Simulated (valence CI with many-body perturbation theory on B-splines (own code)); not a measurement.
Values are calculated unless marked as measured or tabulated.
# Es LXI: what each term of the Hamiltonian does

Level of theory: relativistic CI+MBPT: three valence electrons over a frozen Dirac-Fock core [Kr], radial functions for each j: 9 s, 9 p, 10 d, 8 f, 5 g, 3 h, 1 i, with the one-electron correlation potential Σ1 (screened to all orders), the two-electron term Σ2, the three-electron term Σ3, Breit, model QED; selected single and double excitations, second order for the rest (own B-spline code, finite nucleus).

The last digits are not significant, and no measured levels were compared; by estimate large intervals hold to a few tenths of a per cent, small ones and those within an open d or f shell to about a per cent. The list stops below the first excitations out of the core. Only levels of the ground parity were solved; by the run's estimate the other parity begins above the list, which can be wrong where configurations are misplaced.

Each rung adds one term. CI alone is the Dirac-Coulomb CI over the frozen core; QED comes last and gives the full result, which names the levels. Energies are above (4d3/2^3) J=3/2 on the same rung, in cm⁻¹.

Levels are named by their leading jj configuration (3d3/2^4 stands for four electrons in 3d with j = 3/2), which in mixed levels can hold well under half, so a name can repeat and another be missing. Letters in brackets count levels of one name in rising energy.

| Level | CI alone | + Σ1 | + Σ2 | + Σ3 | + Breit | Full |
| --- | --- | --- | --- | --- | --- | --- |
| (4d3/2^2 4d5/2) J=5/2 [a] | 658129 | 659837 | 660980 | 661053 | 649555 | 651154 |
| (4d3/2^2 4d5/2) J=3/2 | 683301 | 685004 | 685345 | 685866 | 675056 | 676649 |
| (4d3/2^2 4d5/2) J=9/2 | 714017 | 715746 | 713689 | 713698 | 698929 | 700526 |
| (4d3/2^2 4d5/2) J=7/2 | 714884 | 716613 | 715352 | 715119 | 701453 | 703057 |
| (4d3/2^2 4d5/2) J=1/2 | 711270 | 712974 | 712802 | 713329 | 702071 | 703666 |
| (4d3/2^2 4d5/2) J=5/2 [b] | 828858 | 830585 | 828549 | 828098 | 816967 | 818581 |
| (4d3/2 4d5/2^2) J=7/2 [a] | 1357880 | 1361290 | 1363390 | 1363460 | 1340160 | 1343350 |
| (4d3/2 4d5/2^2) J=9/2 | 1387530 | 1390950 | 1391510 | 1391620 | 1366380 | 1369580 |
| (4d3/2 4d5/2^2) J=3/2 [a] | 1401860 | 1405270 | 1407800 | 1407650 | 1385990 | 1389190 |
| (4d3/2 4d5/2^2) J=1/2 | 1417530 | 1420940 | 1422720 | 1423090 | 1400940 | 1404140 |
| (4d3/2 4d5/2^2) J=5/2 [a] | 1420540 | 1423940 | 1424280 | 1423870 | 1401600 | 1404790 |
| (4d3/2 4d5/2^2) J=11/2 | 1436540 | 1439980 | 1438020 | 1437980 | 1410940 | 1414150 |
| (4d3/2 4d5/2^2) J=7/2 [b] | 1472860 | 1476280 | 1474750 | 1474390 | 1450100 | 1453300 |
| (4d3/2 4d5/2^2) J=5/2 [b] | 1473240 | 1476670 | 1475980 | 1475400 | 1452270 | 1455470 |
| (4d3/2 4d5/2^2) J=3/2 [b] | 1565950 | 1569370 | 1570820 | 1570000 | 1548750 | 1551950 |

**Question.** How does the ionisation energy move along the ladder, and which term matters most?

**Answer.** CI alone 3948.3, + Σ1 3951.5, + Σ2 3953.6, + Σ3 3953.5, + Breit 3949.6, + QED 3949.8 eV. The largest step is Breit, -4.0 eV. NIST lists 3947 ± 10 eV (theoretical).

The run behind this took 59 s of wall time on one thread of Arm Neoverse V1. The host was shared with other jobs.
